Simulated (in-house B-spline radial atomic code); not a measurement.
Orbital energies and mean radii along the 59-electron series, configuration [Kr] 4d10 4f13. The effective charge is n√(-2ε), a non-relativistic measure. Computed with a B-spline radial code for spherical atoms: Dirac-Hartree-Fock, average of the configuration, finite nuclei.

For ions that NIST doesn't list, the configuration is carried over from the isoelectronic series.

```
  ion    Z  energy of 4d3/2 (Eh)  mean radius of 4d3/2 (bohr)  energy of 4p1/2 (Eh)  mean radius of 4p1/2 (bohr)  energy of 4f5/2 (Eh)  mean radius of 4f5/2 (bohr)  effective charge of 4d3/2
Rf45+  104               -106.11                      0.28022               -136.86                       0.2537               -87.088                       0.2674                     58.272
Db46+  105               -110.02                      0.27607               -142.08                      0.24936               -90.567                      0.26316                     59.335
Sg47+  106                  -114                      0.27204               -147.44                       0.2451                -94.11                      0.25906                     60.398
Bh48+  107               -118.05                       0.2681               -152.93                      0.24093               -97.717                      0.25508                     61.461
Hs49+  108               -122.17                      0.26427               -158.57                      0.23684               -101.39                      0.25122                     62.525
Mt50+  109               -126.36                      0.26054               -164.34                      0.23282               -105.13                      0.24749                     63.589
Ds51+  110               -130.63                      0.25691               -170.27                      0.22888               -108.93                      0.24386                     64.653
Rg52+  111               -134.96                      0.25336               -176.35                        0.225               -112.79                      0.24034                     65.718
Cn53+  112               -139.37                      0.24991               -182.58                      0.22119               -116.72                      0.23692                     66.782
Fl55+  114               -148.41                      0.24324               -195.55                      0.21375               -124.77                      0.23036                     68.913
Mc56+  115               -153.03                      0.24003               -202.29                      0.21011               -128.89                      0.22722                     69.979
Lv57+  116               -157.73                      0.23689               -209.22                      0.20654               -133.08                      0.22416                     71.046
Ts58+  117               -162.51                      0.23382               -216.33                      0.20301               -137.33                      0.22118                     72.113
Og59+  118               -167.36                      0.23083               -223.65                      0.19952               -141.64                      0.21828                      73.18
```

**Question.** How does the screening of 4d3/2 change?

**Answer.** Z less the effective charge goes from 45.73 at Z = 104 to 44.82 at Z = 118.

Time and hardware: 14 timed runs behind this took 0.75 to 1.4 s of wall time each (median 0.93 s), on one thread (processor not recorded).
